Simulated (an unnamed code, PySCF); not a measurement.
BFH2 (SMILES BF) and NH3 (SMILES N) are pulled apart as rigid monomers along the line of their centres of mass, from the B3LYP-D3(BJ)/def2-TZVP minimum. Starting geometry (charge 0, multiplicity 1):
```xyz
8

B     -0.126    -0.373     1.437
F      0.937     0.379     0.922
H     -1.221     0.094     1.209
H     -0.026    -1.566     1.253
N      0.058    -0.197     3.094
H      0.008     0.787     3.348
H      0.965    -0.552     3.385
H     -0.666    -0.701     3.598
```

Interaction energies with rigid monomers; basis-set methods are counterpoise corrected unless marked otherwise.

Cores are frozen in the correlated methods. Rows in 6-311+G**, 6-31G* carry no dispersion term and start afresh at each structure (6-31G* with six Cartesian d functions).

Codes used: the unnamed code with Gaussian orbitals; PySCF for 6-311+G** rows, 6-31G* rows, the dispersion terms.

```json
[
 {"B1···N5 (Å)": "1.52", "r2SCAN-D3(BJ)/def2-TZVPPD (kcal/mol)": "-36.00", "B3LYP/6-311+G** (no counterpoise) (kcal/mol)": "-31.23", "M06-2X/6-31G* (no counterpoise) (kcal/mol)": "-38.17", "MP2/aug-cc-pVTZ (kcal/mol)": "-32.93", "SCS-MP2/aug-cc-pVDZ (kcal/mol)": "-26.45"},
 {"B1···N5 (Å)": "1.68", "r2SCAN-D3(BJ)/def2-TZVPPD (kcal/mol)": "-39.94", "B3LYP/6-311+G** (no counterpoise) (kcal/mol)": "-35.65", "M06-2X/6-31G* (no counterpoise) (kcal/mol)": "-42.69", "MP2/aug-cc-pVTZ (kcal/mol)": "-37.25", "SCS-MP2/aug-cc-pVDZ (kcal/mol)": "-32.23"},
 {"B1···N5 (Å)": "1.91", "r2SCAN-D3(BJ)/def2-TZVPPD (kcal/mol)": "…", "B3LYP/6-311+G** (no counterpoise) (kcal/mol)": "-31.37", "M06-2X/6-31G* (no counterpoise) (kcal/mol)": "-37.67", "MP2/aug-cc-pVTZ (kcal/mol)": "-32.22", "SCS-MP2/aug-cc-pVDZ (kcal/mol)": "-28.89"},
 {"B1···N5 (Å)": "2.31", "r2SCAN-D3(BJ)/def2-TZVPPD (kcal/mol)": "-21.74", "B3LYP/6-311+G** (no counterpoise) (kcal/mol)": "-19.81", "M06-2X/6-31G* (no counterpoise) (kcal/mol)": "-24.15", "MP2/aug-cc-pVTZ (kcal/mol)": "-19.39", "SCS-MP2/aug-cc-pVDZ (kcal/mol)": "-17.83"},
 {"B1···N5 (Å)": "2.96", "r2SCAN-D3(BJ)/def2-TZVPPD (kcal/mol)": "-8.79", "B3LYP/6-311+G** (no counterpoise) (kcal/mol)": "…", "M06-2X/6-31G* (no counterpoise) (kcal/mol)": "-10.51", "MP2/aug-cc-pVTZ (kcal/mol)": "-7.74", "SCS-MP2/aug-cc-pVDZ (kcal/mol)": "-7.33"}
]
```

**Question.** Some entries are withheld; supply them.

**Answer.** 
- 2.96, B3LYP/6-311+G** (no counterpoise) (kcal/mol): -8.23
- 1.91, r2SCAN-D3(BJ)/def2-TZVPPD (kcal/mol): -34.85
